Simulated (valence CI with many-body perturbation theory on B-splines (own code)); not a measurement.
# Level structure of Og¹⁰³⁺

Level of theory: valence CI with perturbative core correlation (CI+MBPT): five valence electrons over a frozen Dirac-Fock core [Ne], radial functions for each j: 11 s, 11 p, 10 d, 8 f, 5 g, 2 h, with the one-electron correlation potential Σ1 (screened to all orders), the two-electron term Σ2, the three-electron term Σ3, Breit, model QED; selected single and double excitations, second order for the rest, scaled by the run's own slope (own B-spline code, finite nucleus).

No measured spectrum was set against this ion. As an estimate, large intervals hold to a few tenths of a per cent, small ones and those within an open d or f shell to about a per cent. Among the levels kept, up to 4400 cm⁻¹ of a level comes from second order outside the variational space, and about a tenth of that is noise between levels of different J, which matters for small intervals. The start configuration was taken from a lighter ion of the sequence.

Levels 91 to 135 of 169, with energies above the lowest level, (3s^2 3p1/2^2 3p3/2) J=3/2. "Leading %" is the weight of the configuration and term that name the level; weights of strongly mixed levels are sums over their largest components and can fall short. In the jj column 3d3/2^4 stands for four electrons in 3d with j = 3/2. Lifetimes count E1, E2, E3, M1 and M2 decay at the calculated energies, and are blank where another channel may lead or the interval is too uncertain; long ones can be off by a factor of two.

```csv
No.,Configuration,Term,J,E (Ry),Leading %,Lifetime,g,Leading jj
91,3s.3p3.3d,4G°,7/2,650.04,39,8.81 fs,1.128,3s 3p1/2 3p3/2^2 3d3/2 (100 %)
92,3p5,2P°,3/2,651.62,48,4.11 fs,1.261,3s 3p1/2 3p3/2^2 3d3/2 (49 %)
93,3s.3p3.3d,2G°,9/2,651.71,50,11.0 fs,1.115,3s 3p1/2 3p3/2^2 3d3/2 (100 %)
94,3s2.3p2.4f,2F°,7/2,651.85,38,567 as,1.125,3s^2 3p1/2^2 4f7/2 (100 %)
95,3s.3p3.3d,4F°,3/2,653.14,49,4.04 fs,0.753,3s 3p1/2 3p3/2^2 3d3/2 (88 %)
96,3s.3p3.3d,2F°,7/2,654.49,31,3.72 fs,1.106,3s 3p1/2 3p3/2^2 3d3/2 (88 %)
97,3s.3p3.3d,4D°,1/2,654.87,52,3.70 fs,0.467,3s 3p1/2 3p3/2^2 3d3/2 (84 %)
98,3s.3p3.3d,4D°,5/2,654.90,22,3.12 fs,1.188,3s 3p1/2 3p3/2^2 3d3/2 (97 %)
99,3s.3p3.3d,4F°,3/2,656.01,33,2.33 fs,0.843,3s 3p1/2 3p3/2^2 3d3/2 (95 %)
100,3s.3p3.3d,2G°,7/2,656.31,51,2.15 fs,1.070,3s 3p1/2 3p3/2^2 3d3/2 (99 %)
101,3s.3p3.3d,2F°,5/2,656.47,32,2.07 fs,1.016,3s 3p1/2 3p3/2^2 3d3/2 (99 %)
102,3s.3p3.3d,4P°,3/2,656.59,33,1.94 fs,1.438,3s 3p1/2 3p3/2^2 3d3/2 (90 %)
103,3s.3p3.3d,2F°,5/2,656.79,30,2.86 fs,1.038,3s 3p1/2 3p3/2^2 3d3/2 (97 %)
104,3s.3p3.3d,2F°,5/2,659.57,14,1.88 fs,1.009,3s 3p1/2 3p3/2^2 3d3/2 (74 %)
105,3s.3p3.3d,2P°,3/2,660.06,18,2.23 fs,1.178,3s 3p1/2 3p3/2^2 3d3/2 (82 %)
106,3s.3p3.3d,4D°,1/2,660.28,50,1.79 fs,0.397,3s 3p1/2 3p3/2^2 3d3/2 (96 %)
107,3p5,2P°,3/2,660.83,17,1.40 fs,1.054,3s 3p1/2 3p3/2^2 3d3/2 (48 %)
108,3s.3p3.3d,2P°,1/2,661.13,31,1.30 fs,1.232,3s 3p1/2 3p3/2^2 3d3/2 (87 %)
109,3s2.3p.3d2,2G°,7/2,665.08,31,1.52 fs,0.998,3s^2 3p3/2 3d3/2^2 (87 %)
110,3s2.3p.3d2,4F°,5/2,666.39,20,1.11 fs,0.975,3s^2 3p3/2 3d3/2^2 (67 %)
111,3s2.3p.3d2,4D°,1/2,666.78,46,1.10 fs,0.387,3s^2 3p3/2 3d3/2^2 (67 %)
112,3s2.3p.3d2,4D°,3/2,667.25,17,1.03 fs,0.973,3s^2 3p3/2 3d3/2^2 (60 %)
113,3s2.3p.3d2,2P°,3/2,669.62,28,1.07 fs,1.274,3s^2 3p3/2 3d3/2^2 (73 %)
114,3s.3p2.3d2,6F,3/2,677.24,13,22.7 fs,0.940,3s 3p1/2 3p3/2 3d3/2^2 (65 %)
115,3s2.3p2.3d,2F,7/2,678.16,50,678 fs,1.217,3s^2 3p3/2^2 3d5/2 (99 %)
116,3s2.3p2.3d,4F,9/2,678.26,66,725 fs,1.222,3s^2 3p3/2^2 3d5/2 (99 %)
117,3s.3p2.3d2,6F,1/2,678.80,43,15.8 fs,0.133,3s 3p1/2 3p3/2 3d3/2^2 (86 %)
118,3s.3p2.3d2,6G,5/2,679.12,19,17.2 fs,0.996,3s 3p1/2 3p3/2 3d3/2^2 (80 %)
119,3s2.3p2.3d,2P,1/2,679.90,64,246 fs,1.025,3s^2 3p3/2^2 3d5/2 (99 %)
120,3s.3p2.3d2,4H,7/2,680.91,16,5.06 fs,0.999,3s 3p1/2 3p3/2 3d3/2^2 (84 %)
121,3p4.3d,2F,7/2,681.46,22,5.27 fs,1.060,3p1/2^2 3p3/2^2 3d3/2 (62 %)
122,3p4.3d,4D,3/2,681.52,14,4.34 fs,0.992,3s 3p1/2 3p3/2 3d3/2^2 (56 %)
123,3p4.3d,4P,1/2,681.92,36,4.41 fs,1.423,3p1/2^2 3p3/2^2 3d3/2 (67 %)
124,3s2.3p2.3d,2D,5/2,682.37,72,725 fs,1.177,3s^2 3p3/2^2 3d5/2 (99 %)
125,3p4.3d,4D,5/2,682.56,20,2.75 fs,1.041,3p1/2^2 3p3/2^2 3d3/2 (67 %)
126,3s.3p2.3d2,2G,9/2,682.71,27,13.7 fs,1.063,3s 3p1/2 3p3/2 3d3/2^2 (99 %)
127,3s2.3p2.3d,2P,3/2,683.48,46,90.7 fs,1.180,3s^2 3p3/2^2 3d5/2 (98 %)
128,3p4.3d,2D,3/2,683.85,38,4.25 fs,0.832,3p1/2^2 3p3/2^2 3d3/2 (59 %)
129,3s2.3p2.3d,2D,5/2,684.06,51,80.0 fs,1.186,3s^2 3p3/2^2 3d5/2 (98 %)
130,3s.3p2.3d2,4G,5/2,686.25,33,2.18 fs,0.867,3s 3p1/2 3p3/2 3d3/2^2 (97 %)
131,3s.3p2.3d2,2D,3/2,686.35,22,2.54 fs,0.891,3s 3p1/2 3p3/2 3d3/2^2 (85 %)
132,3s.3p2.3d2,2G,7/2,686.80,30,2.16 fs,0.910,3s 3p1/2 3p3/2 3d3/2^2 (94 %)
133,3s.3p2.3d2,4P,3/2,687.18,21,2.39 fs,1.392,3s 3p1/2 3p3/2 3d3/2^2 (74 %)
134,3s.3p2.3d2,4D,5/2,687.96,18,2.34 fs,1.184,3s 3p1/2 3p3/2 3d3/2^2 (99 %)
135,3s.3p2.3d2,4D,3/2,688.22,25,1.92 fs,1.195,3s 3p1/2 3p3/2 3d3/2^2 (96 %)
```

Where two levels of one J and parity lie close, their mixing, g and order are uncertain.

The calculation behind this took 3 min (wall time) on one thread of Arm Neoverse V1. The host was shared with other jobs.
